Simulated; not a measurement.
Q: These are the eigenvalues of the occupied orbitals of an atom or ion with whole-number occupations (eV). Method: scalar-relativistic Kohn-Sham, exchange-only LDA, spin-polarised, spherical densities, finite nucleus; Fermi nuclear charge, rms radius of each element as measured or else 0.836 A^(1/3) + 0.57 fm; computed with a radial shooting solver on a logarithmic mesh with Libxc functionals.

| orbital | eigenvalue |
|---|---|
| 1s down | -118973.0 |
| 1s up | -118973.0 |
| 2s up | -22372.45 |
| 2s down | -22372.43 |
| 2p up | -18545.37 |
| 2p down | -18545.36 |
| 3s up | -5698.067 |
| 3s down | -5697.749 |
| 3p up | -4638.005 |
| 3p down | -4637.677 |
| 3d up | -3728.598 |
| 3d down | -3728.335 |
| 4s up | -1489.331 |
| 4s down | -1489.090 |
| 4p up | -1142.911 |
| 4p down | -1142.688 |
| 4d up | -798.2934 |
| 4d down | -798.0471 |
| 4f up | -434.7534 |
| 4f down | -434.4057 |
| 5s up | -363.4901 |
| 5s down | -362.2934 |
| 5p up | -255.3696 |
| 5p down | -253.8302 |
| 5d up | -142.6545 |
| 5d down | -140.7656 |
| 6s up | -86.3793 |
| 6s down | -84.4021 |
| 6p up | -58.9053 |
| 6p down | -57.3310 |
| 5f up | -40.9102 |

Which element is it, and in what charge state? The configuration may be excited. Open shells, if any, are filled with parallel spins first.

A: Z = 93, neptunium, charge +4: Np4+ in [Rn] 5f3. The list shows which subshells hold electrons but not how many an open one holds; the 1s level, -4372.2 hartree, gives Z - s = 93.5 by -(Z - s)^2/2, which with screening and relativity narrows Z to a few neighbours, and the depths of the outer levels then fix element, charge and occupations together.

The calculation behind this took 0.41 s of wall time on one thread of Arm Neoverse N1. The host was shared with other jobs, which can slow a run.
